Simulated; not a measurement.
`[F][GaH][SH]` + `C[Se][AlH][F]` → `[F][Ga]([F])[SH]` + `C[Se][AlH2]`  (redistribution)

Calculated with an electronic-structure code (gas phase, PBE0-D4/def2-TZVP geometries, no zero-point term in ΔE). CBS: MP2 limit from def2 TZ/QZ plus the TZ coupled-cluster correction, frozen cores. DFT in def2-TZVPP. B3LYP here is the variant with VWN-RPA as its local correlation; programs differ in this. For Ga, Se outer-core shells are correlated without core-valence functions, which leaves a few kJ/mol of doubt a bond. Scalar relativity is left out up to krypton. Each species was taken in one conformer, which may not be the lowest.

Problem. Is it downhill or uphill in electronic energy at CCSD(T)/CBS, and by how much? (Best estimate.)

Solution. The program gave: Uphill: ΔE = +115.7 kJ/mol.

Problem. What do these levels give: revPBE-D4, r2SCAN-D4, B3LYP-D4, r2SCANh-D4, r2SCAN0-D4, BHLYP-D4, ωB97X-V, PBE, B3LYP, r2SCANh, LC-ωPBE, HF/def2-TZVPP? (Best estimate.)

Solution. Computed: revPBE-D4 106.4, r2SCAN-D4 112.7, B3LYP-D4 113.2, r2SCANh-D4 113.1, r2SCAN0-D4 113.3, BHLYP-D4 113.5, ωB97X-V 108.6, PBE 109.1, B3LYP 113.3, r2SCANh 113.1, LC-ωPBE 110.9, HF/def2-TZVPP 105.1 kJ/mol.

Problem. What do rigid-rotor, harmonic-oscillator terms from PBE0-D4/def2-TZVP frequencies (298.15 K, 1 bar) make of the CCSD(T)/CBS value? (Best estimate.)

Solution. The program gave: ΔZPE = -2.0 kJ/mol, ΔH = +114.1 kJ/mol, ΔS = 1 J/(mol·K), ΔG = +113.8 kJ/mol.

Largest T1 diagnostic among the species: 0.014.

Leaving LDA and LC-ωPBE aside and taking each functional with its dispersion term where it has one, the values, not all of them listed here, spread over 7.9 kJ/mol, from revPBE-D4 to CAM-B3LYP-D4. LDA lies +6.3 kJ/mol from PBE without D4. At CCSD(T), def2-SVP lies −20.4 kJ/mol from the extrapolated value and def2-TZVPP −7.8 kJ/mol.

Wall-clock times of runs on species here (5 to 8 atoms): revPBE-D4/def2-TZVPP single point (4 runs), 1.2 to 1.7 s each; BHLYP-D4/def2-TZVPP single point (4 runs), 1.9 to 3.3 s each; CCSD(T)/def2-SVP single point (4 runs), 2.8 to 3.6 s each; r2SCAN-D4/def2-TZVPP single point (4 runs), 3.1 to 5.5 s each; wB97X-V/def2-TZVPP single point (4 runs), 4.8 to 8 s each; PBE0-D4/def2-TZVP vibrational analysis (4 runs), 53 to 98 s each. They ran on 2 to 4 threads (processor not recorded). The program was a development build.
